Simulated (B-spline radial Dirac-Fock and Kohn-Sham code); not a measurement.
**No⁷⁺: photoemission with 7260 eV photons**

System: No⁷⁺, [Rn] 5f9.

Input of the calculation (task.json; shells as n, l, electrons):

```json
{"items": [{
  "Z": 102,
  "q": 7,
  "cfg": [[1, 0, 2], [2, 0, 2], [2, 1, 6], [3, 0, 2], [3, 1, 6], [3, 2, 10], [4, 0, 2], [4, 1, 6], [4, 2, 10], [4, 3, 14], [5, 0, 2], [5, 1, 6], [5, 2, 10], [5, 3, 9], [6, 0, 2], [6, 1, 6]],
  "A": 259,
  "rrms": 5.8989,
  "do": ["binding", "quiet", "photo", "scan"],
  "hv": [32.0, 76.9, 129.0, 268.0, 275.0, 613.0, 827.0, 1630.0, 1680.0, 1780.0, 1860.0, 2080.0, 2380.0, 3190.0, 3950.0, 4420.0, 7260.0, 8390.0, 9330.0, 18700.0, 25000.0, 32700.0, 47300.0, 107000.0]
}]}
```

Command: `python xray_run.py task.json out`

The computed values come from a radial finite-basis atomic code: a relativistic central-field model (Hartree-Slater potential of the initial state, Latter tail, multipole expansion of the photon field, Dirac-Fock thresholds). The asymmetry parameter β is from the dipole term alone. Kinetic energies are from the vacuum level. Open shells are spread statistically over j, without multiplet splitting.

| subshell | electrons | binding (eV) | kinetic (eV) | σ (kb) | β |
| --- | --- | --- | --- | --- | --- |
| 3p3/2 | 4 | 5841.1 | 1418.9 | 35.8 | 1.17 |
| 3d3/2 | 4 | 5159.4 | 2100.6 | 47.3 | 1.02 |
| 3d5/2 | 6 | 4873.9 | 2386.1 | ? | ? |
| 4s | 2 | 2231.6 | 5028.4 | 3.28 | 1.62 |
| 4p1/2 | 2 | 2023.5 | 5236.5 | 4.34 | 1.66 |
| 4p3/2 | 4 | 1601.7 | 5658.3 | 10.1 | 1.64 |
| 4d3/2 | 4 | 1276.8 | 5983.2 | 9.46 | 1.41 |
| 4d5/2 | 6 | 1202.8 | 6057.2 | 12.3 | 1.36 |
| 4f5/2 | 6 | 773.3 | 6486.7 | 3.46 | 1.01 |
| 4f7/2 | 8 | 753.2 | 6506.8 | 4.16 | 0.97 |
| 5s | 2 | 619.8 | 6640.2 | 0.994 | 1.64 |
| 5p1/2 | 2 | 530.8 | 6729.2 | 1.23 | 1.72 |
| 5p3/2 | 4 | 420.4 | 6839.6 | 2.67 | 1.70 |
| 5d3/2 | 4 | 287.5 | 6972.5 | 2.10 | 1.46 |
| 5d5/2 | 6 | 270.7 | 6989.3 | 2.69 | 1.37 |
| 5f5/2 | 3.86 | 122.4 | 7137.6 | 0.361 | 1.01 |
| 5f7/2 | 5.14 | 119.5 | 7140.5 | 0.430 | 0.96 |
| 6s | 2 | 176.9 | 7083.1 | 0.241 | 1.65 |
| 6p1/2 | 2 | 144.3 | 7115.7 | 0.271 | 1.73 |
| 6p3/2 | 4 | 120.5 | 7139.5 | 0.557 | 1.71 |

**Question.** What are σ and β for 3d5/2?

**Answer.** σ = 61.5 kb, the largest of all subshells and 30 % of the total, and β = 1.17.

Run: 5.3 s of CPU time on 1 thread of Neoverse-V1 (shared host), peak memory 0.42 GiB.
